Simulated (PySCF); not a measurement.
PySCF job for KCl, SMILES [K][Cl], PBE/def2-TZVPD. The structure is a stationary point at PBE0-D3(BJ)/def2-TZVPD.

```python
import numpy as np
from pyscf import gto, scf, dft, lo
from pyscf.data import radii
from pyscf.prop.polarizability import rks as pol

mol = gto.M(
    atom='''
    K     0.00000000    0.00000000   -1.27229451
    Cl    0.00000000    0.00000000    1.42197622
    ''',
    basis='def2-TZVPD',
    charge=0,
    spin=0,
    symmetry=True,
    symmetry_subgroup='C2v',
    max_memory=1600,
    verbose=4,
)
mf = dft.RKS(mol, xc='pbe').density_fit(auxbasis='def2-universal-jkfit')
mf.grids.level = 3
mf.conv_tol = 1e-10
mf.max_cycle = 100
mf.kernel()
mf.analyze()

dm = mf.make_rdm1()
dma, dmb = (dm[0], dm[1]) if dm.ndim == 3 else (dm / 2, dm / 2)
S, Zs, sl = mol.intor('int1e_ovlp'), mol.atom_charges(), mol.aoslice_by_atom()[:, 2:]
def atom_sum(d, blocks=sl):
    return np.array([d[p0:p1].sum() for p0, p1 in blocks])
pop = {'Mulliken': (atom_sum(np.diag(dma @ S)), atom_sum(np.diag(dmb @ S)))}
for name, c in (('lowdin', lo.orth_ao(mol, 'lowdin', pre_orth_ao=None)), ('meta_lowdin', lo.orth_ao(mol, 'meta_lowdin'))):
    c = S @ c
    pop[name] = (atom_sum(np.diag(c.T @ dma @ c)), atom_sum(np.diag(c.T @ dmb @ c)))
orbo = mf.mo_coeff[:, mf.mo_occ > 0]
c = S @ lo.vec_lowdin(lo.iao.iao(mol, orbo), S)
ref = lo.iao.reference_mol(mol).aoslice_by_atom()[:, 2:]
pop['IAO'] = (atom_sum(np.diag(c.T @ dma @ c), ref), atom_sum(np.diag(c.T @ dmb @ c), ref))
for name, (a, b) in pop.items():
    print(name, 'charges', (Zs - a - b).round(4), 'spin', (a - b).round(4))
PS, RS = (dma + dmb) @ S, (dma - dmb) @ S
mayer = np.array([[(PS[a:b, c:d] * PS[c:d, a:b].T + RS[a:b, c:d] * RS[c:d, a:b].T).sum() for c, d in sl] for a, b in sl])
c = S @ lo.orth_ao(mol, 'lowdin', pre_orth_ao=None)
wa, wb = c.T @ dma @ c, c.T @ dmb @ c
wiberg = np.array([[2 * (wa[a:b, e:f]**2 + wb[a:b, e:f]**2).sum() for e, f in sl] for a, b in sl])
for i in range(mol.natm):
    for j in range(i):
        if max(mayer[i, j], wiberg[i, j]) > 0.1:
            print(f'bond order {mol.atom_symbol(j)}{j + 1}-{mol.atom_symbol(i)}{i + 1}: Mayer {mayer[i, j]:.3f}, Wiberg (Lowdin) {wiberg[i, j]:.3f}')
# multipoles about the centre of nuclear charge
Zn = np.array([gto.charge(mol.atom_pure_symbol(i)) for i in range(mol.natm)])
O = Zn @ mol.atom_coords() / Zn.sum()
R = mol.atom_coords() - O
with mol.with_common_orig(O):
    r, rr = mol.intor('int1e_r'), mol.intor('int1e_rr').reshape(3, 3, mol.nao, mol.nao)
dip = (Zs @ R - np.einsum('xij,ij->x', r, dma + dmb)) * 2.541746473
q2 = np.einsum('a,ax,ay->xy', Zs, R, R) - np.einsum('xyij,ij->xy', rr, dma + dmb)
quad = (1.5 * q2 - 0.5 * np.trace(q2) * np.eye(3)) * 1.3450342
print('dipole / D', dip.round(4), 'traceless quadrupole (Buckingham) / D A', quad.round(4))
# charges fitted to the electrostatic potential on shells of 1.4 to 2.0 van der Waals radii
rv = radii.VDW[Zn]
leb = dft.LebedevGrid.MakeAngularGrid(50)[:, :3]
pts = np.vstack([p for s in (1.4, 1.6, 1.8, 2.0) for i in range(mol.natm) for p in [mol.atom_coord(i) + s * rv[i] * leb]
                 for p in [p[(np.linalg.norm(p[:, None] - mol.atom_coords(), axis=2) >= s * rv - 1e-6).all(1)]]])
A = 1 / np.linalg.norm(pts[:, None] - mol.atom_coords(), axis=2)
V = A @ Zs - np.hstack([np.einsum('gij,ij->g', mol.intor('int1e_grids', grids=p), dma + dmb) for p in np.array_split(pts, 40)])
n = mol.natm
esp = np.linalg.solve(np.block([[A.T @ A, np.ones((n, 1))], [np.ones((1, n)), np.zeros((1, 1))]]), np.r_[A.T @ V, mol.charge])[:n]
print('ESP charges', esp.round(4))
p = pol.Polarizability(mf)
p.max_cycle_cphf = 60
try:
    alpha = p.polarizability()
except RuntimeError as err:
    print('polarisability failed:', err)
```

It prints:

```
PySCF version 2.14.0

[INPUT] verbose = 4
[INPUT] num. atoms = 2
[INPUT] num. electrons = 36
[INPUT] charge = 0
[INPUT] spin (= nelec alpha-beta = 2S) = 0
[INPUT] symmetry True subgroup C2v
[INPUT] Mole.unit = angstrom
[INPUT] Symbol           X                Y                Z      unit          X                Y                Z       unit  Magmom
[INPUT]  1 K      0.000000000000   0.000000000000  -1.272294510000 AA    0.000000000000   0.000000000000  -2.404288173688 Bohr   0.0
[INPUT]  2 Cl     0.000000000000   0.000000000000   1.421976220000 AA    0.000000000000   0.000000000000   2.687145611444 Bohr   0.0

nuclear repulsion = 63.4398901431706
point group symmetry = Coov, use subgroup C2v
symmetry origin: [0.00000000e+00 0.00000000e+00 2.62461973e-09]
symmetry axis x: [1. 0. 0.]
symmetry axis y: [0. 1. 0.]
symmetry axis z: [0. 0. 1.]
num. orbitals of irrep A1 = 37
num. orbitals of irrep A2 = 7
num. orbitals of irrep B1 = 19
num. orbitals of irrep B2 = 19
number of shells = 30
number of NR pGTOs = 140
number of NR cGTOs = 82
basis = def2-TZVPD
ecp = {}


[settings echo left out]
init E= -1059.66099419409
HOMO (B1) = -0.349174746101376  LUMO (A1) = -0.0798274107803252  gap/eV = 7.32931
cycle= 1 E= -1059.74193723466  delta_E= -0.0809  |g|= 0.419  |ddm|= 0.998
HOMO (B2) = -0.0583746480781109  LUMO (A1) = -0.0491121345471122  gap/eV = 0.25205
cycle= 2 E= -1058.89512235718  delta_E= 0.847  |g|=  1.5  |ddm|= 2.77
HOMO (B2) = -0.19125325842788  LUMO (A1) = -0.0606427418335471  gap/eV = 3.55409
cycle= 3 E= -1059.80553946888  delta_E= -0.91  |g|= 0.0715  |ddm|=  2.5
HOMO (B2) = -0.171917151916894  LUMO (A1) = -0.0683024695244292  gap/eV = 2.81950
cycle= 4 E= -1059.80624969969  delta_E= -0.00071  |g|= 0.0494  |ddm|= 0.153
HOMO (B2) = -0.173494419096098  LUMO (A1) = -0.0676384547874491  gap/eV = 2.88049
cycle= 5 E= -1059.80697668169  delta_E= -0.000727  |g|= 0.014  |ddm|= 0.0428
HOMO (B2) = -0.175759325392605  LUMO (A1) = -0.0681500166644504  gap/eV = 2.92820
cycle= 6 E= -1059.80703130121  delta_E= -5.46e-05  |g|= 0.00363  |ddm|= 0.0147
HOMO (B1) = -0.176271438326802  LUMO (A1) = -0.0682330314726691  gap/eV = 2.93987
cycle= 7 E= -1059.80703488353  delta_E= -3.58e-06  |g|= 0.000439  |ddm|= 0.00392
HOMO (B1) = -0.176333188785238  LUMO (A1) = -0.0682124970822855  gap/eV = 2.94211
cycle= 8 E= -1059.80703492789  delta_E= -4.44e-08  |g|= 9.54e-05  |ddm|= 0.000402
HOMO (B2) = -0.176354798853014  LUMO (A1) = -0.0682033929931443  gap/eV = 2.94295
cycle= 9 E= -1059.80703493114  delta_E= -3.25e-09  |g|= 9.54e-06  |ddm|= 0.000145
HOMO (B2) = -0.176355261942801  LUMO (A1) = -0.0682018090457177  gap/eV = 2.94301
cycle= 10 E= -1059.80703493116  delta_E= -2.09e-11  |g|= 1.06e-06  |ddm|= 1.36e-05
HOMO (B2) = -0.176354903860274  LUMO (A1) = -0.0682014061620997  gap/eV = 2.94301
Extra cycle  E= -1059.80703493116  delta_E= -1.82e-12  |g|= 1.2e-06  |ddm|= 3.02e-06
converged SCF energy = -1059.80703493116
**** SCF Summaries ****
Total Energy =                       -1059.807034931164708
Nuclear Repulsion Energy =              63.439890143170580
One-electron Energy =                -1588.613713433725252
Two-electron Energy =                  465.366788359389943
Two-electron Coulomb Energy =          526.750295645869528
DFT Exchange-Correlation Energy =      -61.383507286479585
HOMO-LUMO gap [eV] =                     2.943006575278193
Wave-function symmetry = A1
occupancy for each irrep:     A1   A2   B1   B2
                              10    0    4    4
**** MO energy ****
MO #1 (A1 #1), energy= -128.826421311798 occ= 2
MO #2 (A1 #2), energy= -100.524049355127 occ= 2
MO #3 (A1 #3), energy= -12.8889132239041 occ= 2
MO #4 (B1 #1), energy= -10.2972094338747 occ= 2
MO #5 (B2 #1), energy= -10.2972094338747 occ= 2
MO #6 (A1 #4), energy= -10.2965684690295 occ= 2
MO #7 (A1 #5), energy= -9.03821657871449 occ= 2
MO #8 (A1 #6), energy= -6.8550074967552 occ= 2
MO #9 (B1 #2), energy= -6.85463242451977 occ= 2
MO #10 (B2 #2), energy= -6.85463242451977 occ= 2
MO #11 (A1 #7), energy= -1.29261695554218 occ= 2
MO #12 (B1 #3), energy= -0.699550731920539 occ= 2
MO #13 (B2 #3), energy= -0.699550731920542 occ= 2
MO #14 (A1 #8), energy= -0.697901384074694 occ= 2
MO #15 (A1 #9), energy= -0.595635900146032 occ= 2
MO #16 (A1 #10), energy= -0.185047239926671 occ= 2
MO #17 (B1 #4), energy= -0.176354903860275 occ= 2
MO #18 (B2 #4), energy= -0.176354903860274 occ= 2
MO #19 (A1 #11), energy= -0.0682014061620997 occ= 0
MO #20 (B1 #5), energy= -0.0111221625510556 occ= 0
MO #21 (B2 #5), energy= -0.011122162551052 occ= 0
MO #22 (A1 #12), energy= -0.00157038700160328 occ= 0
MO #23 (A1 #13), energy= 0.0258470351936637 occ= 0
MO #24 (B1 #6), energy= 0.0496720748850823 occ= 0
MO #25 (B2 #6), energy= 0.0496720748850805 occ= 0
MO #26 (A1 #14), energy= 0.0527901235725928 occ= 0
MO #27 (A2 #1), energy= 0.0530878226621443 occ= 0
MO #28 (A1 #15), energy= 0.0530879692410204 occ= 0
MO #29 (B1 #7), energy= 0.0771584178018259 occ= 0
MO #30 (B2 #7), energy= 0.0771584178018259 occ= 0
MO #31 (A1 #16), energy= 0.0822032849238035 occ= 0
MO #32 (B1 #8), energy= 0.103168498010939 occ= 0
MO #33 (B2 #8), energy= 0.103168498010948 occ= 0
MO #34 (A1 #17), energy= 0.144269144451687 occ= 0
MO #35 (A1 #18), energy= 0.217748630433874 occ= 0
MO #36 (A2 #2), energy= 0.217748903336511 occ= 0
MO #37 (A1 #19), energy= 0.226511160953073 occ= 0
MO #38 (B1 #9), energy= 0.228407881137903 occ= 0
MO #39 (B2 #9), energy= 0.228407881137903 occ= 0
MO #40 (A1 #20), energy= 0.236226582039465 occ= 0
MO #41 (A2 #3), energy= 0.236226611895451 occ= 0
MO #42 (A1 #21), energy= 0.252980158440303 occ= 0
MO #43 (A1 #22), energy= 0.295003331155836 occ= 0
MO #44 (B1 #10), energy= 0.302446087776984 occ= 0
MO #45 (B2 #10), energy= 0.302446087776984 occ= 0
MO #46 (B1 #11), energy= 0.521709901024323 occ= 0
MO #47 (B2 #11), energy= 0.521709901024316 occ= 0
MO #48 (A1 #23), energy= 0.539810465076599 occ= 0
MO #49 (B1 #12), energy= 0.614556657465348 occ= 0
MO #50 (B2 #12), energy= 0.614556657465355 occ= 0
MO #51 (A1 #24), energy= 0.629111185762063 occ= 0
MO #52 (A2 #4), energy= 0.644447947401219 occ= 0
MO #53 (A1 #25), energy= 0.644448471253442 occ= 0
MO #54 (B1 #13), energy= 0.683380102574413 occ= 0
MO #55 (B2 #13), energy= 0.683380102574409 occ= 0
MO #56 (A1 #26), energy= 0.778455919101823 occ= 0
MO #57 (A1 #27), energy= 1.00982678131743 occ= 0
MO #58 (A2 #5), energy= 1.04891507384264 occ= 0
MO #59 (A1 #28), energy= 1.04891522886333 occ= 0
MO #60 (A1 #29), energy= 1.0490402008829 occ= 0
MO #61 (B1 #14), energy= 1.08136001472141 occ= 0
MO #62 (B2 #14), energy= 1.0813600147214 occ= 0
MO #63 (A1 #30), energy= 1.18765460191226 occ= 0
MO #64 (A2 #6), energy= 1.93393497638504 occ= 0
MO #65 (A1 #31), energy= 1.93399478878639 occ= 0
MO #66 (B1 #15), energy= 1.97482553453197 occ= 0
MO #67 (B2 #15), energy= 1.97482553453196 occ= 0
MO #68 (A1 #32), energy= 2.0044910252441 occ= 0
MO #69 (A1 #33), energy= 2.11402176395768 occ= 0
MO #70 (A2 #7), energy= 2.11402554779958 occ= 0
MO #71 (B1 #16), energy= 2.1180075558343 occ= 0
MO #72 (B2 #16), energy= 2.11800755583431 occ= 0
MO #73 (B1 #17), energy= 2.13542773405743 occ= 0
MO #74 (B2 #17), energy= 2.13542773405743 occ= 0
MO #75 (A1 #34), energy= 2.21800928707025 occ= 0
MO #76 (B1 #18), energy= 2.32774919775899 occ= 0
MO #77 (B2 #18), energy= 2.32774919775898 occ= 0
MO #78 (A1 #35), energy= 2.44654929097917 occ= 0
MO #79 (B1 #19), energy= 10.6895277664326 occ= 0
MO #80 (B2 #19), energy= 10.6895277664326 occ= 0
MO #81 (A1 #36), energy= 10.7806062414928 occ= 0
MO #82 (A1 #37), energy= 24.7041349026287 occ= 0
 ** Mulliken pop on meta-lowdin orthogonal AOs  **
 ** Mulliken pop  **
pop of  0 K 1s            2.00000
pop of  0 K 2s            1.99979
pop of  0 K 3s            1.99915
pop of  0 K 4s            0.08785
pop of  0 K 5s            0.00420
pop of  0 K 6s            0.00073
pop of  0 K 2px           1.99995
pop of  0 K 2py           1.99995
pop of  0 K 2pz           1.99995
pop of  0 K 3px           1.99947
pop of  0 K 3py           1.99947
pop of  0 K 3pz           1.99865
pop of  0 K 4px           0.00206
pop of  0 K 4py           0.00206
pop of  0 K 4pz           0.00016
pop of  0 K 5px           0.00039
pop of  0 K 5py           0.00039
pop of  0 K 5pz           0.00048
pop of  0 K 6px           0.00043
pop of  0 K 6py           0.00043
pop of  0 K 6pz           0.00005
pop of  0 K 3dxy          0.00000
pop of  0 K 3dyz          0.00422
pop of  0 K 3dz^2         0.01067
pop of  0 K 3dxz          0.00422
pop of  0 K 3dx2-y2       0.00000
pop of  0 K 4dxy          0.00000
pop of  0 K 4dyz          0.00099
pop of  0 K 4dz^2         0.00151
pop of  0 K 4dxz          0.00099
pop of  0 K 4dx2-y2       0.00000
pop of  0 K 5dxy          0.00000
pop of  0 K 5dyz          0.00294
pop of  0 K 5dz^2         0.00192
pop of  0 K 5dxz          0.00294
pop of  0 K 5dx2-y2       0.00000
pop of  1 Cl 1s           1.99999
pop of  1 Cl 2s           1.99964
pop of  1 Cl 3s           1.96361
pop of  1 Cl 4s           0.00084
pop of  1 Cl 5s           0.00038
pop of  1 Cl 6s           0.00019
pop of  1 Cl 2px          1.99989
pop of  1 Cl 2py          1.99989
pop of  1 Cl 2pz          1.99989
pop of  1 Cl 3px          1.97303
pop of  1 Cl 3py          1.97303
pop of  1 Cl 3pz          1.92231
pop of  1 Cl 4px          0.01229
pop of  1 Cl 4py          0.01229
pop of  1 Cl 4pz          0.00516
pop of  1 Cl 5px          0.00116
pop of  1 Cl 5py          0.00116
pop of  1 Cl 5pz          0.00012
pop of  1 Cl 6px          0.00001
pop of  1 Cl 6py          0.00001
pop of  1 Cl 6pz          0.00036
pop of  1 Cl 7px          0.00007
pop of  1 Cl 7py          0.00007
pop of  1 Cl 7pz          0.00004
pop of  1 Cl 3dxy         0.00000
pop of  1 Cl 3dyz         0.00147
pop of  1 Cl 3dz^2        0.00182
pop of  1 Cl 3dxz         0.00147
pop of  1 Cl 3dx2-y2      0.00000
pop of  1 Cl 4dxy         0.00000
pop of  1 Cl 4dyz         0.00109
pop of  1 Cl 4dz^2        0.00052
pop of  1 Cl 4dxz         0.00109
pop of  1 Cl 4dx2-y2      0.00000
pop of  1 Cl 5dxy         0.00000
pop of  1 Cl 5dyz         0.00053
pop of  1 Cl 5dz^2        0.00001
pop of  1 Cl 5dxz         0.00053
pop of  1 Cl 5dx2-y2      0.00000
pop of  1 Cl 4f-3         0.00000
pop of  1 Cl 4f-2         0.00000
pop of  1 Cl 4f-1         0.00002
pop of  1 Cl 4f+0         0.00004
pop of  1 Cl 4f+1         0.00002
pop of  1 Cl 4f+2         0.00000
pop of  1 Cl 4f+3         0.00000
 [note: PySCF takes these on meta-Lowdin orbitals]
 ** Mulliken atomic charges  **
charge of    0K =      0.87402
charge of    1Cl =     -0.87402
Dipole moment(X, Y, Z, Debye):  0.00000,  0.00000, -10.07331
[traceback left out]
AttributeError: module 'pyscf.gto.basis.minao' has no attribute 'K'

During handling of the above exception, another exception occurred:

[traceback left out]
KeyError: 'Basis set minao does not exist'

During handling of the above exception, another exception occurred:

[traceback left out]
pyscf.lib.exceptions.BasisNotFoundError: Basis set not found for K in minao
```

The program stopped with an error.
